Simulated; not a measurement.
Results of a calculation; reference values are marked as such.
Fr7+, configuration [Hg]. Code: a radial shooting solver on a logarithmic mesh with Libxc functionals. Model: non-relativistic Kohn-Sham, TPSS, spin-polarised, spherical densities, point nucleus; meta-GGA in the generalised Kohn-Sham scheme; relativity is left out, which matters for an element this heavy.

Unscreened Slater integrals over Kohn-Sham orbitals (hartree). They are taken over the spin-up orbitals.

\begin{tabular}{lr}
integral & value \\ \hline
F0(6s,6s) & 0.50978 \\
F0(6s,5d) & 0.60431 \\
G2(6s,5d) & 0.079496 \\
F0(6s,5p) & 0.61758 \\
G1(6s,5p) & 0.049910 \\
F0(5d,5d) & 0.89568 \\
F2(5d,5d) & 0.47776 \\
F4(5d,5d) & 0.32495 \\
F0(5d,5p) & 0.95032 \\
F2(5d,5p) & 0.50417 \\
G1(5d,5p) & 0.63701 \\
G3(5d,5p) & 0.40206 \\
F0(5p,5p) & 1.0186 \\
F2(5p,5p) & 0.55316 \\
\end{tabular}

Timing: the run behind this took 0.22 s on one thread (processor not recorded).
